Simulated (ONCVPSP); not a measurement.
**Am (Z = 95): ONCV pseudisation with PBE, scalar-relativistic reference atom.**

| Quantity | Value |
| --- | --- |
| Element | Am |
| Generator | ONCVPSP 4.0.1 |
| Type | optimised norm-conserving Vanderbilt (ONCV) |
| Functional | PBE |
| Relativity | scalar-relativistic |
| Frozen core | [Xe] 4f14 5d10 6s2 |
| Valence charge | 15 |
| Reference configuration | 5f7 6p6 7s1 7p1 |
| Partial waves | 7s: rc 3.45 bohr, ncon 4, nbas 9, qcut 1.7 1/bohr, 1 projector; 6p+7p: rc 3.35 bohr, ncon 5, nbas 9, qcut 3.6 1/bohr, 3 projectors, debl 1.4 Ha; d scattering state at 0.1 Ha: rc 2.95 bohr, ncon 5, nbas 10, qcut 3.8 1/bohr, 2 projectors, debl 1 Ha; 5f: rc 1.65 bohr, ncon 3, nbas 8, qcut 8.7 1/bohr, 2 projectors, debl 3.6 Ha |
| Local potential | polynomial inside 1.15 bohr (lpopt 5, dvloc0 6 Ha) |
| Core correction | Teter function, fcfact 4.75, rcfact 1.55 |

In the d channel the program set the typed energies aside and used 0.050, 1.050 Ha.

* Cutoffs needed: 34 Ha and 40 Ha (the cutoffs (Ha) at which the residual kinetic energy of the hardest occupied pseudo-wave falls to 1 and 0.1 mHa per electron)
* Ghost test: ghosts flagged at negative energy: s at -263.0 eV, s at -41.1 eV; GHOST(+) flagged for p at 71.1 eV, d at 112.4 eV; a true bound ghost makes a file unfit for plane-wave use
* Largest excitation error: -33 meV (all-electron minus pseudo) for 5f6 6p6 6d1 7s2 7p0, out of 4 test configurations
* rms error of d²Exc/dni dnj: 4.32 mHa without and 1.06 mHa with the model core

Timing: the ONCVPSP run behind this needed 9.2 s of wall time on one thread (processor not recorded).
